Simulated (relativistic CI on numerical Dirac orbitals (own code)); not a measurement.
Energy levels of Bk XVIII

These numbers are calculated, not measured: Dirac-Coulomb-Breit CI, KLI orbitals optimised for each configuration, a model potential for QED, unscaled Slater integrals (own radial code, finite nucleus).

Configuration list (outside the closed core [Xe] 4f14): 5d¹⁰6s², 5d¹⁰6s6p, 5d¹⁰6s5f, 5d¹⁰6s6d, 5d⁹6s²5f, 5d¹⁰6s6f, 5d¹⁰5f6d, 5d¹⁰6p6d, 5d¹⁰6s6g, 5d¹⁰5f², 5d⁹5f³, 5d¹⁰6p², 5d⁹5f6p², 5d¹⁰5f6p, 5d⁹5f²6p. Double excitations out of closed p, d and f shells are left out; levels of such configurations are missing from the list, as are those of other unlisted configurations, and high levels can miss mixing partners.

```tsv
No.	Configuration	Term	J	E (cm⁻¹)	%	Landé g	Lifetime (s)
1	5d¹⁰6s²	¹S	0	0	99		
2	5d¹⁰6s5f	³F°	2	188642	99	0.664	3.94e+05
3	5d¹⁰6s5f	³F°	3	192571	83	1.069	7.63e-01
4	5d¹⁰6s6p	³P°	0	197757	100		
5	5d¹⁰6s5f	³F°	4	207021	99	1.249	1.95e-02
6	5d¹⁰6s6p	³P°	1	213191	75	1.376	3.92e-10
7	5d¹⁰6s5f	¹F°	3	217180	83	1.012	9.61e-03
8	5d¹⁰6s6p	³P°	2	406260	99	1.500	9.33e-06
9	5d¹⁰5f²	³H	4	407060	84	0.834	3.22e-08
10	5d¹⁰5f²	³F	2	415470	76	0.739	1.59e-09
11	5d¹⁰5f²	³H	5	423714	100	1.032	7.25e-03
12	5d¹⁰5f²	¹G	4	427806	45	1.064	1.99e-09
13	5d¹⁰5f²	³F	3	429117	88	1.056	8.44e-10
14	5d¹⁰5f6p	³G	3	436306	63	0.858	1.07e-10
15	5d¹⁰5f²	³H	6	437098	91	1.150	2.05e-02
16	5d¹⁰6s6p	¹P°	1	437395	74	1.122	1.38e-11
17	5d¹⁰5f²	³P	0	444163	78		6.16e-10
18	5d¹⁰5f6p	³F	2	444336	24	0.908	1.80e-10
19	5d¹⁰5f²	³F	4	448603	63	1.154	5.59e-09
20	5d¹⁰5f²	³P	2	451233	33	1.103	2.00e-10
21	5d¹⁰5f²	³P	1	456038	100	1.500	6.78e-08
22	5d¹⁰5f²	¹I	6	458794	91	1.014	8.57e-03
23	5d¹⁰5f6p	³D	3	459820	48	1.184	9.01e-11
24	5d¹⁰5f6p	³G	4	465773	40	1.084	9.43e-11
25	5d¹⁰5f²	³P	2	469875	58	1.277	2.11e-09
26	5d¹⁰6p²	³P	0	482496	47		5.25e-11
27	5d¹⁰5f²	¹S	0	516517	73		9.67e-11
28	5d¹⁰5f6p	³F	3	634848	42	0.973	1.58e-11
29	5d¹⁰5f6p	³F	2	643004	46	0.910	1.50e-11
30	5d¹⁰5f6p	³G	4	645723	54	1.114	1.53e-11
```

Energies count from the lowest computed level; ° marks odd parity; lifetimes are radiative, by E1, M1, E2, M2, E3 decay to levels of this space only; some are left blank where a channel outside the calculation adds to the decay or the decay crosses a small, uncertain gap.

The mean weight of the leading LS term, summed over parents, in these 30 levels is 72 %, and that of the leading jj configuration (from the same eigenvectors) 86 %, so jj coupling describes them better and the LS labels are nominal.

At this charge transitions that keep the count of f electrons are usually good to a few per cent. Terms inside the open d or f shell come out 10 to 20 % too wide with unscaled integrals. Levels that differ in their count of f electrons can be misplaced by several ten thousand cm⁻¹, since the correlation energy of f electrons is missing or only estimated; rates across such gaps can be off by orders of magnitude.

LS names give the leading component of a level, which can be under half, so a name can repeat, a term be missing and a line seem to break the LS rules.

Time and hardware: the run behind this needed 4 s of wall time on one thread of Intel Xeon Platinum 8488C (Sapphire Rapids). The host was shared, so the time is rough.
